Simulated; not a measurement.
Reactions of BCl2H3OSi, SMILES `[SiH3]OB(Cl)Cl`.

Gas-phase electronic energies from the program, PBE0-D4/def2-TZVP geometries. CCSD(T)/CBS is the MP2 limit (def2-TZVPP, def2-QZVPP) plus CCSD(T) − MP2 in def2-TZVPP, frozen cores. This one scheme is used for every species. DFT in def2-TZVPP. Elements past krypton have def2 core potentials. For In outer-core shells are correlated without core-valence functions, which leaves a few kJ/mol of doubt a bond. One conformer a species, not always the lowest.

| reaction | CCSD(T)/CBS(def2) (kJ/mol) |
| --- | --- |
| `[SiH3]OB(Cl)Cl` + `COB(O)O` → `COB(O)O[SiH3]` + `OB(Cl)Cl` | 12 |
| `[SiH3]OB(Cl)Cl` + `CC(=N)CCl` → `N=C([SiH3])CCl` + `COB(Cl)Cl` | 174 |
| `[SiH3]OB(Cl)Cl` + `OBS` → `OBS[SiH3]` + `OB(Cl)Cl` | 38 |
| `[SiH3]OB(Cl)Cl` + `[SiH3][InH2]` → `[SiH3][SiH2][InH2]` + `OB(Cl)Cl` | 75 |
| `[SiH3]OB(Cl)Cl` + `[InH2][B]1CN1` → `ClB(Cl)B1CN1` + `[SiH3][O][InH2]` | ? |
| `[SiH3]OB(Cl)Cl` + H₂ → `ClBCl` + silanol | 112 |
| `[SiH3]OB(Cl)Cl` + `BNCC` → `BN([SiH3])CC` + `OB(Cl)Cl` | ? |
| `[SiH3]OB(Cl)Cl` + `SCCS` → `SB(Cl)Cl` + `[SiH3]OCCS` | 100 |
| `[SiH3]OB(Cl)Cl` + H₂O → `OB(Cl)Cl` + silanol | 7 |
| `[SiH3]OB(Cl)Cl` + H–F → `FB(Cl)Cl` + silanol | ? |

Fill in the missing values. (Estimate.)

The calculation gave: `[SiH3]OB(Cl)Cl` + `[InH2][B]1CN1` → `ClB(Cl)B1CN1` + `[SiH3][O][InH2]`: +75.7 kJ/mol; `[SiH3]OB(Cl)Cl` + `BNCC` → `BN([SiH3])CC` + `OB(Cl)Cl`: +53.7 kJ/mol; `[SiH3]OB(Cl)Cl` + H–F → `FB(Cl)Cl` + silanol: +6.4 kJ/mol.

Largest T1 diagnostic: 0.015, for `[SiH3][O][InH2]`.

Wall-clock times of runs on species here (2 to 15 atoms): PBE0-D4/def2-TZVPP single point (25 runs), 0.05 to 7 s each on 2 to 4 threads, plus one NVIDIA H100 GPU for one of the runs; CCSD(T)/def2-TZVPP single point (25 runs), 0.1 s to 24 min each on 2 to 4 threads, plus one NVIDIA H100 GPU for 3 of the runs. They ran on various AMD EPYC and Arm Neoverse processors (where recorded). Some hosts and some GPUs were shared with other jobs. The program was a development build.
